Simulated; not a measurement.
Results of a calculation; reference values are marked as such.
At74+, 11 electrons, occupied as [Ne] 3s1 (the NIST ground configuration).

Level of theory: non-relativistic Kohn-Sham, LB94 model potential, spin-polarised, spherical densities, point nucleus; open shells are filled with parallel spins first (spin-orbit coupling, left out, can overturn this in heavy ions); relativity is left out, which matters for an element this heavy (a radial shooting solver on a logarithmic mesh with Libxc functionals).

Energy parts (eV):
| part | energy |
|---|---|
| kinetic | 382426.74 |
| electron-nucleus | -786053.00 |
| Hartree | 25309.30 |
(The LB94 potential has no energy functional, so no total or exchange-correlation energy is given.)

Orbitals (lengths in bohr, moments of r in powers of bohr; r(max) is where P^2 peaks; r(90%) holds 90 % of the orbital's charge):
| orbital | occ. | eigenvalue (eV) | <r^2> | <1/r> | r(max) | r(90%) |
|---|---|---|---|---|---|---|
| 1s up | 1 | -92292.80 | 0.0004220 | 84.52 | 0.01181 | 0.0316 |
| 1s down | 1 | -92286.37 | 0.0004220 | 84.52 | 0.01181 | 0.0316 |
| 2s up | 1 | -21069.45 | 0.006322 | 20.26 | 0.06359 | 0.112 |
| 2s down | 1 | -21071.39 | 0.006332 | 20.25 | 0.06360 | 0.112 |
| 2p up | 3 | -20650.67 | 0.004636 | 20.27 | 0.04918 | 0.0996 |
| 2p down | 3 | -20651.11 | 0.004642 | 20.26 | 0.04918 | 0.0997 |
| 3s up | 1 | -9009.280 | 0.03297 | 8.721 | 0.1636 | 0.246 |
| 3s down | 0 | -9027.653 | 0.03284 | 8.749 | 0.1634 | 0.245 |

The highest occupied level is 3s up at -9009.3 eV. The configuration is held as typed, so some empty levels lie below it. The electron density at the nucleus is 4.369e+05 e/bohr^3. For comparison, the ionisation energy in NIST's Atomic Spectra Database is 9990 eV (theoretical). In exact Kohn-Sham theory the highest level is minus the ionisation energy, but local and semilocal functionals leave it too shallow, through self-interaction and a potential that decays too fast; potentials with the right tail come closer. Summed over all electrons, <r^2> = 0.07430 bohr^2, which gives a Langevin (diamagnetic) susceptibility term of -0.0588 x 10^-6 cm^3/mol. The density falls to 0.001 e/bohr^3 at r = 0.46 bohr. Spin moment in Bohr magnetons: 1. The spin density at the nucleus is 6204 e/bohr^3 (1s 21, 2s 29, 3s 6155).

Run time: the run behind this took 0.13 s of wall time on one thread (processor not recorded).
